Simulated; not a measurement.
The numbers below are computed, except where a source is named.
Charge is removed step by step from the 7p down level of neutral livermorium, starting from [Rn] 5f14 6d10 7s2 7p(up 3, down 1). Level of theory: scalar-relativistic Kohn-Sham, PBE, spin-polarised, spherical densities, point nucleus (a radial shooting solver on a logarithmic mesh with Libxc functionals).

| removed (e) | E - E(0) (eV) | eigenvalue (eV) | E minus straight line (eV) |
|---|---|---|---|
| 0 | 0.000 | -4.534 | 0.000 |
| 0.125 | 0.612 | -5.275 | -0.339 |
| 0.25 | 1.318 | -6.031 | -0.585 |
| 0.375 | 2.120 | -6.802 | -0.735 |
| 0.5 | 3.018 | -7.588 | -0.788 |
| 0.625 | 4.016 | -8.387 | -0.742 |
| 0.75 | 5.114 | -9.197 | -0.596 |
| 0.875 | 6.314 | -10.009 | -0.348 |
| 1 | 7.613 | -10.789 | 0.000 |

Removing the whole electron costs 7.613 eV by Delta-SCF, against 4.534 eV from minus the eigenvalue at the starting occupation. Slater's transition state (half an electron removed) gives 7.588 eV. Integrating minus the eigenvalue over the occupation (Janak's theorem) gives 7.619 eV. In this scalar-relativistic scheme the density is built from large components alone, so the theorem holds only approximately. The mean slope of the eigenvalue, de/dn, is 6.25 eV per electron.

Time and hardware: 9 timed runs behind this needed 0.43 to 0.47 s of wall time each (median 0.46 s), on one thread (processor not recorded).
